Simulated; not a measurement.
The lutetium ion Lu2+, 69 electrons, occupied as [Kr] 4d10 4f14 5s1 5p6 6s2 (not the ground configuration).

Calculated with a radial shooting solver on a logarithmic mesh with Libxc functionals: Dirac Kohn-Sham, XLYP, spin-unpolarised, spherical densities, point nucleus.

Energy parts (hartree):
| part | energy |
|---|---|
| total | -14579.8693 |
| kinetic | 16256.5398 |
| electron-nucleus | -36199.3077 |
| Hartree | 5666.0104 |
| exchange-correlation | -303.1119 |

Orbitals (lengths in bohr, moments of r in powers of bohr; <r^-3> diverges for s and p1/2; r(90%) holds 90 % of the orbital's charge):
1s1/2: occ. 2; eigenvalue (hartree) -2322.590; <r> 0.01931; r(90%) 0.0351; small-component weight 7.12e-02
2s1/2: occ. 2; eigenvalue (hartree) -395.8644; <r> 0.08122; r(90%) 0.127; small-component weight 1.60e-02
2p1/2: occ. 2; eigenvalue (hartree) -377.8576; <r> 0.06739; r(90%) 0.112; small-component weight 1.61e-02
2p3/2: occ. 4; eigenvalue (hartree) -336.7661; <r> 0.07501; r(90%) 0.122; <r^-3> 14150; small-component weight 1.46e-02
3s1/2: occ. 2; eigenvalue (hartree) -90.38521; <r> 0.2121; r(90%) 0.312; small-component weight 5.22e-03
3p1/2: occ. 2; eigenvalue (hartree) -82.42689; <r> 0.2020; r(90%) 0.304; small-component weight 5.16e-03
3p3/2: occ. 4; eigenvalue (hartree) -73.66225; <r> 0.2162; r(90%) 0.324; <r^-3> 3145; small-component weight 4.75e-03
3d3/2: occ. 4; eigenvalue (hartree) -60.16635; <r> 0.1898; r(90%) 0.296; <r^-3> 540.0; small-component weight 4.63e-03
3d5/2: occ. 6; eigenvalue (hartree) -58.25271; <r> 0.1942; r(90%) 0.301; <r^-3> 465.7; small-component weight 4.52e-03
4s1/2: occ. 2; eigenvalue (hartree) -18.70701; <r> 0.4780; r(90%) 0.687; small-component weight 1.69e-03
4p1/2: occ. 2; eigenvalue (hartree) -15.46854; <r> 0.4851; r(90%) 0.707; small-component weight 1.61e-03
4p3/2: occ. 4; eigenvalue (hartree) -13.47556; <r> 0.5179; r(90%) 0.754; <r^-3> 714.9; small-component weight 1.45e-03
4d3/2: occ. 4; eigenvalue (hartree) -8.15496; <r> 0.5411; r(90%) 0.814; <r^-3> 106.0; small-component weight 1.26e-03
4d5/2: occ. 6; eigenvalue (hartree) -7.79137; <r> 0.5527; r(90%) 0.831; <r^-3> 89.57; small-component weight 1.21e-03
4f5/2: occ. 6; eigenvalue (hartree) -1.27550; <r> 0.6995; r(90%) 1.19; <r^-3> 14.49; small-component weight 7.86e-04
4f7/2: occ. 8; eigenvalue (hartree) -1.21870; <r> 0.7124; r(90%) 1.22; <r^-3> 13.80; small-component weight 7.67e-04
5s1/2: occ. 1; eigenvalue (hartree) -3.10829; <r> 1.155; r(90%) 1.66; small-component weight 3.58e-04
5p1/2: occ. 2; eigenvalue (hartree) -2.19112; <r> 1.281; r(90%) 1.87; small-component weight 2.90e-04
5p3/2: occ. 4; eigenvalue (hartree) -1.91910; <r> 1.381; r(90%) 2.02; <r^-3> 96.16; small-component weight 2.52e-04
5d3/2: occ. 0; eigenvalue (hartree) -0.76170; <r> 1.978; r(90%) 3.03; <r^-3> 7.041; small-component weight 1.21e-04
5d5/2: occ. 0; eigenvalue (hartree) -0.73818; <r> 2.028; r(90%) 3.11; <r^-3> 5.858; small-component weight 1.15e-04
6s1/2: occ. 2; eigenvalue (hartree) -0.71855; <r> 2.910; r(90%) 4.17; small-component weight 6.37e-05
6p1/2: occ. 0; eigenvalue (hartree) -0.52579; <r> 3.440; r(90%) 4.96; small-component weight 4.67e-05
6p3/2: occ. 0; eigenvalue (hartree) -0.48946; <r> 3.653; r(90%) 5.25; <r^-3> 13.19; small-component weight 4.24e-05

The highest occupied level is 6s1/2 at -19.553 eV. The configuration is held as typed, so some empty levels lie below it. Summed over all electrons, <r^2> = 48.54 bohr^2, which gives a Langevin (diamagnetic) susceptibility term of -38.4 x 10^-6 cm^3/mol. The density falls to 0.001 e/bohr^3 at r = 4.33 bohr.

Run on one thread of a shared host, so times are rough (Arm Neoverse N1): 0.27 s of CPU time, 0.27 s wall, 15 iterations on 2587 mesh points.
